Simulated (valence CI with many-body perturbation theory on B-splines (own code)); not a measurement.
## Cm74+: E2, M1 decay

Computed by valence CI with perturbative core correlation (CI+MBPT): four valence electrons over a frozen Dirac-Fock core [Ar], a basis of 9 s, 9 p, 10 d, 8 f, 5 g, 3 h, 1 i functions for each j, with the one-electron correlation potential Σ1 (screened to all orders), the two-electron term Σ2, the three-electron term Σ3, Breit, model QED; selected single and double excitations, second order for the rest (own B-spline code, finite nucleus).

The last digits are not significant, and no measured levels were compared; by estimate large intervals hold to a few tenths of a per cent, small ones and those within an open d or f shell to about a per cent. The list stops below the first excitations out of the core. Only levels of the ground parity were solved; by the run's estimate the other parity begins above the list, which can be wrong where configurations are misplaced.

Lines 1 to 5 of 5 in falling wavelength, among levels below 2773900 cm⁻¹, chosen from the decays that carry over 1 % of a level's rate. Wavelengths and rates use the calculated energies. Electric multipoles are in the length gauge, E1 and E2 with the static RPA response of the core. Weak lines are less certain than strong ones. Lines between different terms over intervals too small for the method are left out, as are lines whose strength nearly cancels. Branching is blank where the lifetime is uncertain.

Levels are named by their leading jj configuration (3d3/2^4 stands for four electrons in 3d with j = 3/2), which in mixed levels can hold well under half, so a name can repeat and another be missing.

```
λ vac (nm)                Upper                Lower  Type   A (s⁻¹)  Branch %
     313.6  (3d3/2^3 3d5/2) J=3  (3d3/2^3 3d5/2) J=2    M1  2.71e+02          
     106.2  (3d3/2^3 3d5/2) J=3  (3d3/2^3 3d5/2) J=4    M1  5.32e+03          
     55.86  (3d3/2^3 3d5/2) J=2  (3d3/2^3 3d5/2) J=1    M1  5.34e+04      40.5
     5.268  (3d3/2^3 3d5/2) J=1        (3d3/2^4) J=0    M1  1.53e+08     100.0
     4.814  (3d3/2^3 3d5/2) J=2        (3d3/2^4) J=0    E2  7.84e+04      59.5
```

Cost: the calculation behind this took 79 s on one thread of Intel Xeon Platinum 8259CL (Skylake/Cascade Lake). The host was shared, so the time is rough.
